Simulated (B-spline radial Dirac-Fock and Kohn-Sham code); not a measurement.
# Cf³⁺: eigenvalues, ΔSCF and the reference

System: the Cf³⁺ ion, configuration 1s2 2s2 2p6 3s2 3p6 3d10 4s2 4p6 4d10 4f14 5s2 5p6 5d10 5f8 6s2 6p6 7s1 (not the ground configuration).

The density-functional columns are spherical, spin-unpolarised Dirac-Kohn-Sham results without Breit or QED terms: −ε is minus the orbital energy of the initial state and ΔSCF the difference of two total energies. The reference in the last column comes from relaxed Dirac-Fock hole states (ΔSCF) with Breit and QED corrections and a finite nucleus. All numbers are from a radial atomic solver, in eV; a selection of levels is shown. The Kohn-Sham columns are given as differences from the reference. For the 1s level of heavy atoms much of the gap between ΔSCF and the reference is the Breit and QED part, -921.6 eV here; for other levels the error of the functional can be larger.

```
level  LDA −ε − DF  LDA ΔSCF − DF  Dirac-Fock
   1s        +67.1         +925.4    134980.2
   2s       -185.5          -18.3     26065.3
2p1/2        -99.0         +122.7     25153.4
2p3/2       -157.2           +6.9     19951.4
   3s       -124.4          -73.6      6814.9
3p1/2        -96.4          -40.9      6400.7
3p3/2       -100.1          -53.9      5172.5
3d3/2        -74.4          -18.2      4532.4
3d5/2        -78.1          -25.0      4295.6
   4s        -75.1          -52.5      1867.2
4p1/2        -63.3          -40.5      1676.3
4p3/2        -61.7          -41.5      1343.1
4d3/2        -46.1          -25.5      1042.2
4d5/2        -45.8          -25.9       982.4
4f5/2        -24.0           -2.9       584.3
4f7/2        -24.4           -3.6       568.5
   5s        -30.0          -18.1       467.5
5p1/2        -23.8          -12.2       387.9
5p3/2        -25.4          -14.8       304.4
5d3/2        -14.4           -4.3       185.3
5d5/2        -14.4           -4.6       172.6
   5f         -5.3           +2.9       44.61
6p1/2         -5.7           +1.3       73.38
6p3/2         -5.1           +1.3       57.99
   7s         -2.0           +1.6       28.21
```

Values without a named source are computed, but for edge energies of neutral atoms, which are taken from tables.
